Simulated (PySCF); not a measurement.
Species: C₇H₈N (doublet state).
Geometry (GFN2-xTB, Å), atoms numbered from 1 in this order:
```
atom  x, y, z in Å
C1    -2.210    1.230    0.108
C2    -2.101    0.062   -0.435
C3    -1.099   -0.974   -0.703
N4     0.199   -0.585   -0.194
C5     1.103    0.186   -0.855
C6     2.136    0.471   -0.006
C7     1.834   -0.137    1.230
C8     0.629   -0.766    1.083
H9    -3.152    1.757    0.143
H10   -1.380    1.771    0.569
H11   -1.021   -1.143   -1.783
H12   -1.400   -1.914   -0.228
H13    0.951    0.461   -1.880
H14    3.013    1.042   -0.240
H15    2.438   -0.117    2.116
H16    0.053   -1.337    1.784
```

The hyperfine couplings belong to this conformer and change with its torsions.

As a line formula: `C=[C]Cn1cccc1` [radical].

Method: UKS B3LYP, pcH-1 on C H N, non-relativistic, mean-field spin-orbit, GIAO (PySCF 2.14.0). Geometry: GFN2-xTB, one conformer, isolated molecule. A GFN2-xTB geometry isn't a minimum of the functional, and hyperfine couplings can be far from their values at a DFT geometry. The SCF solution wasn't tested for stability.

Principal values of hyperfine tensors in MHz (contact and dipolar terms together), for some of the nuclei:

```csv
atom,isotope,A1,A2,A3,alike by the symmetry of this geometry
C2,13C,187.42,207.34,410.45,none
H10,1H,171.31,174.22,182.41,none
H9,1H,109.93,111.08,128.04,none
C3,13C,41.39,41.85,53.78,none
N4,14N,19.44,19.84,28.97,none
H12,1H,5.42,8.08,24.90,H11
C6,13C,0.65,1.33,3.79,C7
C8,13C,-1.49,-0.88,0.38,C5
```

**Question.** Give the isotropic coupling of each nucleus in MHz and in mT (g = 2.0021), and the anisotropic part.

**Answer.** a_iso is a third of the trace, T = A − a_iso, and a(mT) = a(MHz)/(g × 13.996).

```tsv
atom	a_iso (MHz)	a_iso (mT)	T1	T2	T3
C2	268.40	9.578	-80.98	-61.06	142.05
H10	175.98	6.280	-4.67	-1.76	6.43
H9	116.35	4.152	-6.42	-5.27	11.69
C3	45.68	1.630	-4.28	-3.82	8.11
N4	22.75	0.812	-3.31	-2.91	6.22
H12	12.80	0.457	-7.38	-4.72	12.10
C6	1.92	0.069	-1.27	-0.59	1.86
C8	-0.66	-0.024	-0.83	-0.22	1.04
```

**Question.** What spin density at the nucleus of H10 lies behind its contact coupling (g_N = 5.58569)?

**Answer.** a_FC = (2μ0/3) gₑ μB g_N μN ρ(0)/(2S·h) = 800.24 MHz × g_N × ρ(0)/(2S), with ρ in bohr⁻³. With a_FC = 175.98 MHz and 2S = 1, ρ(0) = 0.03937 bohr⁻³. In magnitude that is 12.4 % of the 1/π = 0.318 of a free hydrogen atom.

**Question.** C1 (13C, g_N = 1.40482) isn't in the table. Its spin density at the nucleus is -0.008211 bohr⁻³. What is its contact coupling?

**Answer.** By the same relation, a_FC = -9.23 MHz. Its full tensor has the principal values -27.04, -7.06, 6.41 MHz.

**Question.** Which nucleus of the table has the largest anisotropic coupling, and what is its form?

**Answer.** C2: -81.0, -61.1, 142.0 MHz, rhombic: the two smaller values differ by 14 % of the largest.

**Question.** What first-order splitting does C2 cause when the field lies along A1, A2 or A3 of its tensor (g taken as isotropic, no quadrupole term)?

**Answer.** 2 lines (I = 1/2), spaced by |A_i|/(g × 13.996): 6.69, 7.40, 14.65 mT along the axes of A1, A2 and A3.

The PySCF run behind this (16 atoms in its input) needed 56 s of wall time on one thread of AMD EPYC 7B13, with a peak memory of 0.97 GiB. The host was shared, so the time is rough.
